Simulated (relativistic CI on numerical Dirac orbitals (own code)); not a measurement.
## Rf23+: computed level list

Calculated at this level of theory: Dirac-Coulomb-Breit CI, orbitals from a KLI potential per configuration, a model potential for QED, unscaled Slater integrals (own radial code, finite nucleus).

Configuration list (outside the closed core [Xe] 4f14): 5d10 5f 6s2, 5d10 5f2 6s, 5d10 5f 6s 6p, 5d10 6s2 6p, 5d10 5f 6s 6d, 5d10 6s 6p2, 5d10 6s2 5g, 5d9 5f2 6s2, 5d10 5f2 6d, 5d10 5f 6s 6f, 5d10 6s2 6d, 5d10 5f2 5g, 5d10 5f 6p 6d, 5d10 5f 6s 5g, 5d10 5f 6s 6g, 5d10 5f 5g 6p, 5d10 6s2 7s, 5d9 5f 6s2 5g, 5d10 5f 6s 7s, 5d10 6s2 6f, 5d10 6s 6p 6f, 5d10 6s 6d2, 5d10 5f3, 5d9 5f4, 5d10 5f 6p2, 5d10 6p3, 5d10 5g 6p2, 5d9 5f2 6p2, 5d10 5f2 6p, 5d9 5f3 6p, 5d10 6s 6p 6d, 5d10 6p2 6d, 5d10 6p 6d2, 5d10 6s 5g 6p, 5d10 5g 6p 6d. Double excitations out of closed p, d and f shells are left out; levels of such configurations are missing from the list, as are those of other unlisted configurations, and high levels can miss mixing partners. Some configurations lack a partner that the ground configuration has and come out too high, among them 5d10 6s2 7s, 5d9 5f 6s2 5g, 5d10 6s2 6f.

The lowest level is 5d10 5f 6s2 2F°_5/2, with 99 % of that term; Hund's rules for 5d10 5f 6s2 give 2F° with J = 5/2, in agreement.

| No. | Configuration | Term | J | E (eV) | % | Landé g | Lifetime (s) |
| --- | --- | --- | --- | --- | --- | --- | --- |
| 1 | 5d10 5f 6s2 | 2F° | 5/2 | 0.0000 | 99 | 0.855 |  |
| 2 | 5d10 5f 6s2 | 2F° | 7/2 | 4.6757 | 99 | 1.141 | 1.62e-03 |
| 3 | 5f2(3H) 6s | 4H | 7/2 | 6.0079 | 86 | 0.696 | 6.75e-04 |
| 4 | 5f2(3H) 6s | 4H | 9/2 | 6.9722 | 56 | 0.983 | 1.54e-03 |
| 5 | 5f2(3F) 6s | 4F | 3/2 | 7.7620 | 81 | 0.479 | 1.14e-05 |
| 6 | 5f2(3F) 6s | 4F | 5/2 | 8.5267 | 58 | 1.045 | 1.28e-05 |
| 7 | 5f2(3H) 6s | 4H | 11/2 | 10.6183 | 89 | 1.126 | 1.32e-03 |
| 8 | 5f2(3H) 6s | 4H | 9/2 | 11.1061 | 38 | 1.074 | 3.10e-05 |
| 9 | 5f2(3F) 6s | 4F | 7/2 | 11.3184 | 84 | 1.178 | 3.45e-05 |
| 10 | 5f2(3H) 6s | 2H | 9/2 | 12.2080 | 56 | 1.052 | 2.94e-05 |
| 11 | 5f2(3F) 6s | 2F | 5/2 | 12.5648 | 45 | 1.000 | 4.97e-06 |
| 12 | 5f2(1G) 6s | 2G | 7/2 | 12.7079 | 50 | 0.980 | 1.10e-05 |
| 13 | 5f2(3P) 6s | 4P | 1/2 | 12.8826 | 77 | 2.414 | 1.80e-01 |
| 14 | 5f2(3H) 6s | 4H | 13/2 | 13.2478 | 78 | 1.196 | 4.58e-03 |
| 15 | 5f2(3P) 6s | 4P | 5/2 | 14.5816 | 49 | 1.288 | 2.19e-05 |
| 16 | 5f2(3P) 6s | 4P | 3/2 | 14.6509 | 59 | 1.339 | 3.56e-06 |
| 17 | 5f2(1I) 6s | 2I | 11/2 | 14.8023 | 49 | 1.007 | 6.96e-03 |
| 18 | 5f2(3P) 6s | 4P | 3/2 | 15.8149 | 37 | 1.271 | 2.37e-06 |
| 19 | 5f2(3F) 6s | 4F | 9/2 | 16.3486 | 47 | 1.205 | 6.69e-06 |
| 20 | 5d10 5f3 | 4I° | 9/2 | 16.7332 | 70 | 0.789 | 8.92e-06 |
| 21 | 5f2(1I) 6s | 2I | 13/2 | 17.1648 | 78 | 1.108 | 1.07e-03 |
| 22 | 5f2(3P) 6s | 2P | 1/2 | 17.1738 | 83 | 0.970 | 2.34e-03 |
| 23 | 5f2(3F) 6s | 2F | 7/2 | 17.6901 | 64 | 1.074 | 1.12e-05 |
| 24 | 5f2(1I) 6s | 2I | 11/2 | 17.9345 | 50 | 1.008 | 7.53e-04 |
| 25 | 5f2(1D) 6s | 2D | 5/2 | 19.3227 | 49 | 1.346 | 1.68e-06 |
| 26 | 5d10 5f3 | 4F° | 3/2 | 19.7195 | 43 | 0.757 | 5.69e-07 |
| 27 | 5d10 5f3 | 4I° | 11/2 | 20.4840 | 91 | 0.975 | 1.28e-05 |
| 28 | 5f2(3P) 6s | 2P | 3/2 | 20.6352 | 65 | 1.169 | 5.90e-07 |
| 29 | 5d10 5f3 | 4G° | 5/2 | 21.5596 | 49 | 0.785 | 1.97e-06 |
| 30 | 5d10 5f3 | 2G° | 9/2 | 22.2910 | 35 | 1.006 | 2.02e-06 |
| 31 | 5d10 5f3 | 4I° | 13/2 | 22.8040 | 64 | 1.050 | 1.12e-05 |
| 32 | 5d10 5f3 | 4S° | 3/2 | 23.2280 | 44 | 1.376 | 1.10e-06 |
| 33 | 5d10 5f3 | 4F° | 5/2 | 23.2697 | 62 | 0.945 | 9.77e-07 |
| 34 | 5d10 5f3 | 2G° | 7/2 | 23.4654 | 52 | 1.012 | 1.39e-06 |
| 35 | 5d10 5f3 | 2K° | 15/2 | 24.4175 | 42 | 1.087 | 2.81e-05 |
| 36 | 5d10 5f3 | 4G° | 7/2 | 24.6271 | 65 | 1.062 | 2.68e-06 |
| 37 | 5f2(1S) 6s | 2S | 1/2 | 25.2959 | 81 | 1.947 | 2.44e-04 |
| 38 | 5d10 5f3 | 2H° | 11/2 | 25.7446 | 43 | 1.074 | 3.66e-07 |
| 39 | 5d10 5f3 | 4D° | 1/2 | 25.7846 | 53 | 0.312 | 2.01e-06 |
| 40 | 5d10 5f3 | 4D° | 3/2 | 25.8405 | 42 | 1.073 | 4.84e-07 |
| 41 | 5d10 5f3 | 4D° | 5/2 | 25.9240 | 40 | 1.148 | 5.85e-07 |
| 42 | 5d10 5f3 | 2K° | 13/2 | 26.0607 | 59 | 1.001 | 2.77e-06 |
| 43 | 5d10 5f3 | 4F° | 9/2 | 26.1702 | 40 | 1.151 | 8.51e-07 |
| 44 | 5d10 5f3 | 4G° | 9/2 | 27.4014 | 47 | 1.077 | 1.55e-06 |
| 45 | 5d10 5f3 | 2G° | 7/2 | 27.6178 | 45 | 1.050 | 7.49e-07 |
| 46 | 5d10 5f3 | 2L° | 15/2 | 27.6770 | 53 | 1.060 | 1.14e-04 |
| 47 | 5d10 5f3 | 2H° | 11/2 | 27.9648 | 73 | 1.058 | 1.54e-06 |
| 48 | 5d10 5f3 | 2D° | 3/2 | 28.1534 | 35 | 1.230 | 5.40e-07 |
| 49 | 5d10 5f3 | 2D° | 5/2 | 29.0219 | 72 | 1.185 | 6.97e-07 |
| 50 | 5d10 5f3 | 2H° | 9/2 | 29.6360 | 58 | 1.035 | 5.53e-07 |
| 51 | 5d10 5f3 | 4G° | 11/2 | 29.7538 | 50 | 1.127 | 5.30e-07 |
| 52 | 5d10 6s2 6p | 2P° | 1/2 | 29.7642 | 40 | 0.471 | 3.38e-07 |
| 53 | 5d10 6s2 6p | 2P° | 1/2 | 29.8724 | 59 | 0.540 | 5.76e-07 |
| 54 | 5d10 5f3 | 4D° | 7/2 | 29.9825 | 83 | 1.363 | 6.34e-07 |
| 55 | 5d10 5f3 | 2I° | 13/2 | 30.3380 | 90 | 1.061 | 3.73e-07 |
| 56 | 5d10 5f3 | 2D° | 3/2 | 30.7471 | 47 | 1.011 | 1.95e-07 |
| 57 | 5d10 5f3 | 2L° | 17/2 | 30.8615 | 100 | 1.057 | 2.07e-03 |
| 58 | 5d10 5f3 | 2F° | 5/2 | 31.5139 | 51 | 1.009 | 3.08e-07 |
| 59 | 5d10 5f3 | 2K° | 15/2 | 31.8685 | 56 | 1.054 | 5.18e-06 |
| 60 | 5d10 5f3 | 2G° | 9/2 | 32.0477 | 59 | 1.123 | 3.75e-07 |
| 61 | 5d10 5f3 | 2D° | 3/2 | 33.8383 | 48 | 1.076 | 4.57e-07 |
| 62 | 5d10 5f3 | 2G° | 7/2 | 33.8775 | 52 | 1.013 | 1.32e-07 |
| 63 | 5d10 5f 6s 6p | 4G | 5/2 | 34.0586 | 65 | 0.716 | 1.97e-09 |
| 64 | 5d10 5f3 | 2F° | 7/2 | 34.0613 | 59 | 1.088 | 8.78e-08 |
| 65 | 5d10 5f3 | 2H° | 11/2 | 34.0921 | 57 | 1.099 | 3.69e-07 |
| 66 | 5d10 5f3 | 2G° | 9/2 | 34.3863 | 77 | 1.077 | 2.33e-07 |
| 67 | 5d10 5f3 | 2D° | 5/2 | 35.3185 | 60 | 1.128 | 1.60e-07 |
| 68 | 5d10 5f 6s 6p | 4G | 7/2 | 36.3899 | 43 | 1.011 | 1.98e-10 |
| 69 | 5d10 5f 6s 6p | 4F | 3/2 | 37.1874 | 52 | 0.634 | 2.08e-10 |
| 70 | 5d10 5f 6s 6p | 2D | 5/2 | 37.4564 | 26 | 1.064 | 1.85e-10 |

Energies count from the lowest computed level; ° marks odd parity; lifetimes are radiative, by E1, M1, E2, M2, E3 decay to levels of this space only. Percentages are summed over parent terms; the parents shown are those of the largest component, closed shells are left out there.

The mean weight of the leading LS term, summed over parents, in these 70 levels is 59 %, and that of the leading jj configuration (from the same eigenvectors) 86 %, so jj coupling describes them better and the LS labels are nominal.

At this charge transitions that keep the count of f electrons are usually good to a few per cent. Terms inside the open d or f shell come out 10 to 20 % too wide with unscaled integrals. Levels that differ in their count of f electrons can be misplaced by several ten thousand cm⁻¹, since the correlation energy of f electrons is missing or only estimated; rates across such gaps can be off by orders of magnitude.

LS names give the leading component of a level, which can be under half, so a name can repeat, a term be missing and a line seem to break the LS rules.

Cost: the run behind this took 13 s of wall time on one thread of Arm Neoverse V1. The host was shared, so the time is rough.
